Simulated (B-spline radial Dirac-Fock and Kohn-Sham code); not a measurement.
Method: ΔSCF Dirac-Fock with Breit, self-energy and vacuum polarisation, finite nucleus, configuration average. Computed with a radial B-spline solver. Free atoms and ions in their tabulated ground configurations, energies from the vacuum level.

**Question.** Order these levels by binding energy, lowest first.
A. Fm²⁺ 6p3/2
B. Br 3d5/2
C. Sg⁴⁺ 6p3/2
D. Nb⁺ 4p1/2
E. Te 4d5/2
F. Se⁺ 4s

**Answer.** F (31.84 eV), A (41.01 eV), E (47.98 eV), D (48.79 eV), B (76.61 eV), C (81.75 eV).

**Question.** Order these levels by binding energy, lowest first.
A. Ca⁴⁺ 2p1/2
B. Ni³⁺ 3s
C. Pm 4p3/2
D. Zr 3s
E. Hs⁶⁺ 5d5/2
F. Am³⁺ 5s

**Answer.** B (171.6 eV), C (251.2 eV), E (304.5 eV), F (406.9 eV), A (422.3 eV), D (442.7 eV).

**Question.** Order these levels by binding energy, lowest first.
A. Pm⁷⁺ 2p3/2
B. Lr 3d3/2
C. Tl²⁺ 3p3/2
D. Np⁴⁺ 3s
E. Ag⁵⁺ 2p1/2
F. Pa⁶⁺ 3p3/2

**Answer.** C (2987.5 eV), E (3618.4 eV), F (4262.1 eV), B (5185.8 eV), D (5796.8 eV), A (6576.4 eV).

**Question.** Order these levels by binding energy, lowest first.
A. Lr³⁺ 4d3/2
B. U⁴⁺ 4p1/2
C. Tm⁺ 3d5/2
D. S⁶⁺ 1s
E. Hf²⁺ 3d5/2
F. Ce 3p1/2

**Answer.** A (1227.2 eV), F (1285.9 eV), B (1330.2 eV), C (1475.7 eV), E (1684.8 eV), D (2595.3 eV).
